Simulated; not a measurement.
A set of 12 reactions (redistribution), with CCSD(T)/CBS values in kJ/mol:

| reaction | ΔE |
| --- | --- |
| `CO[SiH](N)Cl` + `C[CH2][Sn][OH]` → `CC[SiH](Cl)OC` + `[NH2][Sn][OH]` | -15.6 |
| `C[O][SnH2][Se]C` + `[GeH3][Br]` → `C[Se][GeH3]` + `C[O][SnH2][Br]` | -7.5 |
| `[CH3][Ge]([CH3])([CH3])[Br]` + `C[O][AlH][Cl]` → `[CH3][Ge]([CH3])([CH3])[Cl]` + `C[O][AlH][Br]` | 9.1 |
| `[NH2][Mo]([NH2])(=[O])=[S]` + `CBO[SiH2]F` → `[CH3][Mo]([NH2])(=[O])=[S]` + `NBO[SiH2]F` | -58.0 |
| `CC1NB1N` + `[SH][GaH2]` → `CC1NB1S` + `[NH2][GaH2]` | 71.7 |
| `C[SiH](S)S` + `CB(O)[SiH3]` → `C[Si](C)(S)S` + `OB[SiH3]` | 4.1 |
| `C[N](C)[Ga]([F])[SH]` + `OCSC[SiH3]` → `C[N](C)[Ga]([OH])[SH]` + `FCSC[SiH3]` | 38.7 |
| `[SH][GeH]([Cl])[Cl]` + `O=C=[N][Al]([Cl])[Cl]` → `O=C=[N][GeH]([Cl])[Cl]` + `[SH][Al]([Cl])[Cl]` | 25.6 |
| `[CH3][Al]([OH])[Br]` + `FCC=[Se]` → `[CH3][Al]([OH])[CH2]F` + `[Se]=CBr` | 217.4 |
| `O[SiH2][SiH]([SiH3])S` + `F[SiH2]Cl` → `O[SiH2][SiH2]Cl` + `F[SiH]([SiH3])S` | 15.3 |
| `[CH3][InH][Cl]` + `[OH][AlH]/[CH]=C/F` → `[CH3][InH]/[CH]=C\F` + `[OH][AlH][Cl]` | -8.5 |
| `Cl[CH2][GeH2][SeH]` + `N=C[SiH2][SiH2]N` → `N=[CH][GeH2][CH2]Cl` + `N[SiH2][SiH2][SeH]` | 8.9 |

Computed with an electronic-structure code on PBE0-D4/def2-TZVP structures; ΔE is electronic, products minus reactants. CCSD(T)/CBS adds triple-zeta CCSD(T) − MP2 to the extrapolated MP2 energy (def2 sets, frozen cores). This one scheme is used for every species. Double bonds are as drawn, so ΔE can hold a change between cis and trans. Functionals use def2-TZVPP. B3LYP here is the variant with VWN-RPA as its local correlation; programs differ in this. Elements past krypton have def2 core potentials. For Br, Ga, Ge, In, Mo, Se, Sn outer-core shells are correlated without core-valence functions, which leaves a few kJ/mol of doubt a bond. Scalar relativity is left out up to krypton. Each species was taken in one conformer, which may not be the lowest.

(1) Give the mean, mean absolute and largest difference (level minus CCSD(T)/CBS, kJ/mol) for: r2SCAN-D4, PBE0-D4, B3LYP-D4, ωB97X-V, PBE, r2SCAN, B3LYP, HF/def2-TZVPP, MP2/def2-TZVPP, SCS-MP2/def2-TZVPP, SCS-MP2/def2-QZVPP, HF/CBS(def2), MP2/CBS(def2), CCSD/CBS(def2). (An estimate is asked.)

The largest T1 diagnostic in the set is 0.025, for `[CH3][Mo]([NH2])(=[O])=[S]` (customary mark 0.02).

CCSD(T)/CBS is a level of theory with its own doubt, and the functionals carry their triple-zeta basis error, so these figures describe this set and don't rank the functionals.

## Answers

(1) The calculation gave: 
```tsv
level	mean	mean absolute	largest
r2SCAN-D4	1.5	3.2	7.3
PBE0-D4	1.9	2.8	7.2
B3LYP-D4	1.6	4.2	-10.8
ωB97X-V	1.1	2.3	5.4
PBE	-0.2	5.4	-21.4
r2SCAN	1.5	3.5	7.3
B3LYP	1.6	5.3	-11.3
HF/def2-TZVPP	5.7	7.9	32.4
MP2/def2-TZVPP	0.2	2.4	-5.8
SCS-MP2/def2-TZVPP	0.0	1.6	-2.9
SCS-MP2/def2-QZVPP	0.0	1.2	2.3
HF/CBS(def2)	5.7	7.9	31.2
MP2/CBS(def2)	0.0	1.7	3.6
CCSD/CBS(def2)	0.7	1.5	5.8
```

Wall-clock times of runs on species here (4 to 15 atoms): PBE0-D4/def2-TZVPP single point (48 runs), 0.45 to 38 s each on 2 to 4 threads, plus one NVIDIA H100 GPU for 6 of the runs; wB97X-V/def2-TZVPP single point (48 runs), 1 to 18 s each on 2 to 4 threads, plus one NVIDIA H100 GPU for 6 of the runs; CCSD(T)/def2-QZVPP single point (5 runs), 14 s to 3.2 min each on 2 to 4 threads, plus one NVIDIA H100 GPU for 3 of the runs; PBE0-D4/def2-TZVP vibrational analysis (33 runs), 11 s to 4 min each on 2 to 4 threads, plus one NVIDIA H100 GPU for 5 of the runs. They ran on various AMD EPYC, Arm Neoverse and Intel Xeon processors (where recorded). Some hosts and some GPUs were shared, so the times are rough. The program was a development build.
